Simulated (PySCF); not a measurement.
# Two-component Hartree-Fock for No⁹¹⁺ (nobelium, charge +91)

Start: [Ne] 3s1; 3s1/2 filled at m_j = +1/2. Calculated with PySCF 2.14 in an uncontracted even-tempered set (17 s from 43 bohr⁻², ratio 2.4; 15 p from 55 bohr⁻², ratio 2.4; 4 d from 170 bohr⁻², ratio 2.6; 4 f from 260 bohr⁻², ratio 2.6): generalised Hartree-Fock with the X2C-1e Hamiltonian and a Gaussian nucleus; one run each with spin-orbit coupling (SO) switched off, then screened by Boettger's factors.

| spinor shell | electrons | ε, spin-free (eV) | ε, screened SO (eV) | weight of nominal j (screened SO) | rms radius, screened SO (bohr) |
| --- | --- | --- | --- | --- | --- |
| 1s1/2 | 2 | -160379.4 | -160263.3 | 1.000 | 0.0129 |
| 2s1/2 | 2 | -38990.3 | -38960.7 | 1.000 | 0.0518 |
| 2p1/2 | 2 | -33088.2 | -38126.6 | 1.000 | 0.0429 |
| 2p3/2 | 4 | -33088.2 | -31475.7 | 1.000 | 0.0533 |
| 3s1/2 | 1 | -15867.0 | -15861.5 | 1.000 | 0.126 |

```
   quantity     spin-free   screened SO
E (hartree)  -23687.43327  -23824.82439
        M_J           1/2           1/2
       ⟨J²⟩         0.750         0.750
       ⟨L²⟩         0.000         0.164
       ⟨S²⟩         0.750         0.914
```

Each row is a mean over spinors that exchange with the open shell spreads, by up to 35.991 eV (1s1/2).

Breit and QED terms are absent; they matter most for the inner s and p1/2 levels.

Densities and radii are taken from the X2C orbitals without a picture-change correction, which distorts them close to the nucleus.

Without spin-orbit coupling the j labels of p, d and f shells carry no meaning; the spin-free column gives the mean over the occupied spinors of each nl shell.
